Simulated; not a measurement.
All-electron atom: Fr2+ in [Hg] 6p5.

Calculated with a radial shooting solver on a logarithmic mesh with Libxc functionals: Dirac Kohn-Sham, PBE, spin-unpolarised, spherical densities, point nucleus; open shells fill j = l - 1/2 first.

Energy parts (eV):
total: -661994.38
kinetic: 789946.37
electron-nucleus: -1689738.74
Hartree: 249568.24
exchange-correlation: -11770.26

Orbitals (lengths in bohr, moments of r in powers of bohr; r(max) is where P^2 peaks; r(90%) holds 90 % of the orbital's charge):
| orbital | occ. | eigenvalue (eV) | r(max) | r(90%) | <1/r> | small-component weight |
|---|---|---|---|---|---|---|
| 1s1/2 | 2 | -101227.5 | 0.008939 | 0.0272 | 111.6 | 1.12e-01 |
| 2s1/2 | 2 | -18511.86 | 0.05273 | 0.0968 | 27.89 | 2.61e-02 |
| 2p1/2 | 2 | -17813.55 | 0.03815 | 0.0843 | 27.80 | 2.62e-02 |
| 2p3/2 | 4 | -14903.30 | 0.04646 | 0.0969 | 21.36 | 2.26e-02 |
| 3s1/2 | 2 | -4577.244 | 0.1485 | 0.236 | 10.19 | 8.88e-03 |
| 3p1/2 | 2 | -4261.430 | 0.1380 | 0.227 | 10.09 | 8.83e-03 |
| 3p3/2 | 4 | -3601.032 | 0.1546 | 0.251 | 8.398 | 7.78e-03 |
| 3d3/2 | 4 | -3092.556 | 0.1195 | 0.226 | 8.300 | 7.67e-03 |
| 3d5/2 | 6 | -2955.013 | 0.1239 | 0.233 | 7.941 | 7.40e-03 |
| 4s1/2 | 2 | -1119.221 | 0.3321 | 0.501 | 4.350 | 3.14e-03 |
| 4p1/2 | 2 | -979.6636 | 0.3287 | 0.507 | 4.237 | 3.04e-03 |
| 4p3/2 | 4 | -812.6032 | 0.3617 | 0.557 | 3.654 | 2.64e-03 |
| 4d3/2 | 4 | -587.9429 | 0.3509 | 0.572 | 3.467 | 2.43e-03 |
| 4d5/2 | 6 | -556.8763 | 0.3606 | 0.587 | 3.341 | 2.33e-03 |
| 4f5/2 | 6 | -263.2154 | 0.3122 | 0.618 | 3.043 | 1.98e-03 |
| 4f7/2 | 8 | -255.5967 | 0.3165 | 0.626 | 2.996 | 1.94e-03 |
| 5s1/2 | 2 | -236.6548 | 0.7049 | 1.06 | 1.875 | 9.33e-04 |
| 5p1/2 | 2 | -185.4853 | 0.7313 | 1.13 | 1.759 | 8.42e-04 |
| 5p3/2 | 4 | -149.6941 | 0.8044 | 1.25 | 1.545 | 7.10e-04 |
| 5d3/2 | 4 | -76.0329 | 0.8931 | 1.49 | 1.302 | 5.24e-04 |
| 5d5/2 | 6 | -71.0573 | 0.9190 | 1.54 | 1.255 | 4.96e-04 |
| 5f5/2 | 0 | -6.9060 | 1.753 | 4.99 | 0.4894 | 8.48e-05 |
| 5f7/2 | 0 | -6.7473 | 1.837 | 5.15 | 0.4717 | 7.87e-05 |
| 6s1/2 | 2 | -43.4608 | 1.574 | 2.48 | 0.7533 | 1.98e-04 |
| 6p1/2 | 2 | -30.3254 | 1.758 | 2.87 | 0.6523 | 1.51e-04 |
| 6p3/2 | 3 | -25.2970 | 1.965 | 3.21 | 0.5731 | 1.20e-04 |
| 7s1/2 | 0 | -12.0844 | 3.767 | 5.74 | 0.3117 | 4.09e-05 |

The highest occupied level is 6p3/2 at -25.297 eV. The density falls to 0.001 e/bohr^3 at r = 3.97 bohr. Summed over all electrons, <r^2> = 56.74 bohr^2, which gives a Langevin (diamagnetic) susceptibility term of -44.9 x 10^-6 cm^3/mol. For comparison, the ionisation energy in NIST's Atomic Spectra Database is 34 eV (semi-empirical). In exact Kohn-Sham theory the highest level is minus the ionisation energy, but local and semilocal functionals leave it too shallow, through self-interaction and a potential that decays too fast; potentials with the right tail come closer.

Beside tabulated values, note that spin-unpolarised runs miss the spin-polarisation part of the exchange energy of open shells.

The run behind this took 0.28 s on one thread (processor not recorded).
